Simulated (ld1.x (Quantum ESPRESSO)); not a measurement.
LDA (PZ) PAW dataset for bismuth (Bi), non-relativistic all-electron reference.

Input for ld1.x (Quantum ESPRESSO) 7.5:

```
&input
   title='Bi', zed=83., rel=0, dft='PZ', iswitch=3,
   config='[Xe] 4f14 5d10 6s1.75 6p3.25',
   nld=3, rlderiv=2.60, eminld=-4.0, emaxld=5.0, deld=0.02
 /
 &inputp
   pseudotype=3, lpaw=.true., tm=.true., lloc=-1, rcloc=1.50,
   nlcc=.true., new_core_ps=.true., rcore=2.10,
   which_augfun='BESSEL', rmatch_augfun=1.40,
   file_pseudopw='Bi.UPF', file_wfcaegen='ae.wfc', file_wfcncgen='nc.wfc', file_beta='beta', file_chi='chi', file_wfcusgen='us.wfc'
 /
6
6S  1  0   1.75   0.00  1.80  2.40  0.0
6S  1  0   0.00  -0.25  1.80  2.40  0.0
6P  2  1   3.25   0.00  1.80  2.00  0.0
6P  2  1   0.00   0.05  1.80  2.00  0.0
5D  3  2  10.00   0.00  1.75  2.25  0.0
5D  3  2   0.00  -2.00  1.75  2.25  0.0
 &test
   configts(1)='5d10 6s1.75 6p3.25'
 /
```

Command:

```bash
ld1.x < Bi.in > Bi.out
```

Resulting log (shortened: banner, matrices, multipoles, cross overlaps and the repeated all-electron block are left out):

```
[... start of the log left out ...]
     Computing logarithmic derivative in   2.58553

       Warning: n=2, l=1 expected 0 nodes, found 1
       Setting wfc to zero for this iteration
       (This warning will only be printed once per wavefunction)

       Zero norm: self consistency problem; state:  3 (l=  1, j=0.0)

       Warning: n=3, l=2 expected 0 nodes, found 1
       Setting wfc to zero for this iteration
       (This warning will only be printed once per wavefunction)

       Warning: n=1, l=0 expected 0 nodes, found 1
       Setting wfc to zero for this iteration
       (This warning will only be printed once per wavefunction)

       Zero norm: self consistency problem; state:  3 (l=  1, j=0.0)
       Zero norm: self consistency problem; state:  1 (l=  2, j=0.0)
       Zero norm: self consistency problem; state:  2 (l=  0, j=0.0)
       Zero norm: self consistency problem; state:  3 (l=  1, j=0.0)
       Zero norm: self consistency problem; state:  1 (l=  2, j=0.0)
       Zero norm: self consistency problem; state:  2 (l=  0, j=0.0)
       Zero norm: self consistency problem; state:  3 (l=  1, j=0.0)
       Zero norm: self consistency problem; state:  1 (l=  2, j=0.0)
       Zero norm: self consistency problem; state:  2 (l=  0, j=0.0)
       Zero norm: self consistency problem; state:  3 (l=  1, j=0.0)
       Zero norm: self consistency problem; state:  1 (l=  2, j=0.0)
       Zero norm: self consistency problem; state:  2 (l=  0, j=0.0)
       Zero norm: self consistency problem; state:  3 (l=  1, j=0.0)

 %%%%%%%%%%%%%%%%%%%%%%%%%%%%%%%%%%%%%%%%%%%%%%%%%%%%%%%%%%%%%%%%%%%%%%%%%%%%%%
     Error in routine run_pseudo (1):
     Errors in PS-KS equation
 %%%%%%%%%%%%%%%%%%%%%%%%%%%%%%%%%%%%%%%%%%%%%%%%%%%%%%%%%%%%%%%%%%%%%%%%%%%%%%

     stopping ...
```

The run stopped because the pseudo-atom solver did not find the valence states with the expected number of nodes, which is the usual sign of a ghost state.

The run took about 0.5 s on one core of a shared server CPU.
